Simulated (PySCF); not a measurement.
# [Nd(CO)]3+ at several levels of theory

Computed with PySCF 2.14.0 (density fitting, no spin-orbit coupling) at the geometry relaxed with PBE0:

```xyz
3
[Nd(CO)]3+ (singlet in the valence; each metal's 4f electrons, 3 of them, lie in its core potential, out of spins and levels)
Nd    0.0000    0.0000   -0.6402
C     0.0000    0.0000    2.0072
O     0.0000    0.0000    3.1186
```

| level | basis | state | HOMO (eV) | gap (eV) | charge on Nd1 (e) | population of f-type functions on Nd1 (polarisation alone where 4f lies in the core) | dipole about the centre of mass (D) | largest force component (eV/Å) |
| --- | --- | --- | --- | --- | --- | --- | --- | --- |
| PBE0 | Nd lcecp-1-SVP with ECP49, C def2-SVP, O def2-SVP | singlet | -28.40 | 7.19 | 2.67 | 0.01 | 2.74 | 0.00 |
| M06-L | the same | singlet | -26.91 | 5.40 | 2.70 | 0.01 | 2.79 | 0.79 |
| PBE0 | Nd lcecp-1-TZVP with ECP49, C def2-TZVP, O def2-TZVP | singlet | -28.29 | 7.14 | 2.70 | 0.01 | 2.64 | 0.66 |

In the lcecp rows the 4f levels are missing from HOMO and gap, and the state counts the valence alone.

Charges are Mulliken's, which hang on the basis. The relaxation used the grid (50, 194), these runs (75, 302) or, all-electron (x2c bases, spin-free X2C Hamiltonian), (99, 590).

What does wB97X with Nd lcecp-1-SVP with ECP49, C def2-SVP, O def2-SVP give here?

state singlet, HOMO (eV) -30.79, gap (eV) 12.13, charge on Nd1 (e) 2.70, population of f-type functions on Nd1 (polarisation alone where 4f lies in the core) 0.01, dipole about the centre of mass (D) 3.11, largest force component (eV/Å) 0.23. Time: 1.8 s on 2 threads of Arm Neoverse V1 (shared host), from an already converged density.

In the first row's basis the gap widens with exact exchange: 5.4 eV for M06-L (none); 7.2 eV for PBE0 (a fixed share); 12.1 eV for wB97X (rising or full at long range).

An lcecp potential fixes the number of 4f electrons, so in runs with it no electron can move into or out of that shell.
